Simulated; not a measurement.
Reactions of Cl₃FSi (`F[Si](Cl)(Cl)Cl`).

Isolated molecules relaxed with PBE0-D4/def2-TZVP; ΔE leaves out vibrations. CCSD(T)/CBS adds triple-zeta CCSD(T) − MP2 to the extrapolated MP2 energy (def2 sets, frozen cores). This one scheme is used for every species, atoms too. Functionals use def2-TZVPP. No spin–orbit coupling; open shells (•) take unrestricted orbitals. Spin–orbit coupling would lower the free atoms: a little for Cl, F, Si. def2 core potentials past Kr. Bonds to I are less sure, by a few kJ/mol each and by 10 to 20 or more in all where they break to atoms, as the def2 sets lack core-valence functions. Each species was taken in one conformer, which may not be the lowest.

| reaction | MP2/CBS(def2) (kJ/mol) | ωB97M-V (kJ/mol) | B2PLYP (kJ/mol) | ωB97X-V (kJ/mol) | CCSD(T)/CBS(def2) (kJ/mol) |
| --- | --- | --- | --- | --- | --- |
| `F[Si](Cl)(Cl)Cl` + `CC(=O)O` → `CC(=O)O[Si](F)(Cl)Cl` + HCl | 8 | 7 | 7 | 7 | 3 |
| `F[Si](Cl)(Cl)Cl` + HI → `F[Si](Cl)(Cl)I` + HCl | 10 | 22 | 22 | 22 | 16 |
| `F[Si](Cl)(Cl)Cl` + HI → `Cl[Si](Cl)(Cl)I` + H–F | 45 | 71 | 76 | 72 | 60 |
| `F[Si](Cl)(Cl)Cl` + `CC(C)N` → `CC(C)N[Si](Cl)(Cl)Cl` + H–F | 53 | 64 | 72 | 64 | 59 |
| `F[Si](Cl)(Cl)Cl` → 3 Cl• + F• + Si• | 1919 | 1820 | 1759 | 1813 | 1813 |
| `F[Si](Cl)(Cl)Cl` + CH₃SH → `CS[Si](F)(Cl)Cl` + HCl | 26 | 30 | 32 | 29 | 27 |
| `F[Si](Cl)(Cl)Cl` → F• + `Cl[Si](Cl)Cl`• | 695 | 656 | 640 | 651 | 662 |
| `F[Si](Cl)(Cl)Cl` → Cl₂ + `F[Si]Cl` | 544 | 500 | 496 | 517 | 510 |
| `F[Si](Cl)(Cl)Cl` + HCl → `Cl[Si](Cl)(Cl)Cl` + H–F | 39 | 51 | 56 | 52 | 47 |
| `F[Si](Cl)(Cl)Cl` + `O[SiH2]O` → `O[SiH2]O[Si](F)(Cl)Cl` + HCl | -34 | -35 | -37 | -37 | -39 |

Largest T1 diagnostic: 0.015, for `CC(=O)O`.

Wall times of runs on species here (2 to 16 atoms): PBE0-D4/def2-TZVPP single point (18 runs), 0.15 to 8.5 s each on 2 to 4 threads, plus one NVIDIA H100 GPU for 3 of the runs; PBE0-D4/def2-TZVP vibrational analysis (17 runs), 1.2 s to 2.9 min each on 2 to 4 threads, plus one NVIDIA H100 GPU for 2 of the runs. They ran on various AMD EPYC, Arm Neoverse and Intel Xeon processors (where recorded). Some hosts and some GPUs were shared, and the program was a development build.
